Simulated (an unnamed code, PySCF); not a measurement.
Gas-phase reaction (SMILES): [OH][Al]([Cl])[Cl] + O (H2O) -> [OH][Al]([OH])[Cl] + Cl (HCl); water cleaves one Al-Cl bond, a model of a ligand-exchange step.

Geometries: B3LYP-D3(BJ)/def2-TZVP minima from the unnamed code, one conformer each, not searched for the lowest. Correlated levels leave the core frozen unless marked. Spin-orbit coupling is left out. Non-relativistic. CBS marks a two-point X^-3 extrapolation of the correlation energy; Hartree-Fock from the larger set (for Q and 5 zeta extrapolated as (X+1)exp(-9√X)). Thermal terms are rigid-rotor harmonic-oscillator values from B3LYP-D3(BJ) frequencies (unnamed code or PySCF) at 298.15 K and 1 atm. 1 Eh = 627.5095 kcal/mol.

```json
[
 {"species": "[OH][Al]([Cl])[Cl]", "E, CCSD(T)/CBS(cc-pV(Q+d)Z,cc-pV(5+d)Z) (unnamed code) (Eh)": "-1237.54545", "E, r2SCAN-D4/def2-TZVPD (unnamed code + dftd4) (Eh)": "-1238.81345", "H - E (Eh)": "0.02337"},
 {"species": "O (H2O)", "E, CCSD(T)/CBS(cc-pV(Q+d)Z,cc-pV(5+d)Z) (unnamed code) (Eh)": "-76.37670", "E, r2SCAN-D4/def2-TZVPD (unnamed code + dftd4) (Eh)": "-76.42298", "H - E (Eh)": "0.02495"},
 {"species": "[OH][Al]([OH])[Cl]", "E, CCSD(T)/CBS(cc-pV(Q+d)Z,cc-pV(5+d)Z) (unnamed code) (Eh)": "-853.53481", "E, r2SCAN-D4/def2-TZVPD (unnamed code + dftd4) (Eh)": "-854.44107", "H - E (Eh)": "0.03568"},
 {"species": "Cl (HCl)", "E, CCSD(T)/CBS(cc-pV(Q+d)Z,cc-pV(5+d)Z) (unnamed code) (Eh)": "-460.37772", "E, r2SCAN-D4/def2-TZVPD (unnamed code + dftd4) (Eh)": "-460.78611", "H - E (Eh)": "0.01000"}
]
```

Problem. Work out ΔE and ΔH at 298.15 K at the first level, then ΔH at the second.

Solution. 
1. ΔE = [(-853.53481) + (-460.37772)] - [(-1237.54545) + (-76.37670)] = 0.00962 Eh = 6.0 kcal/mol at CCSD(T)/CBS(cc-pV(Q+d)Z,cc-pV(5+d)Z).
2. The terms H - E add up to -0.00264 Eh, so ΔH = (0.00962 + (-0.00264))×627.5095 = 4.4 kcal/mol.
3. At r2SCAN-D4/def2-TZVPD the same steps give ΔE = 5.8 and ΔH = 4.1 kcal/mol, a shift of -0.2 from the first level (before rounding).
4. These values are not checked against measurement here, since the tables used lack a sound gas-phase enthalpy of formation for at least one species.
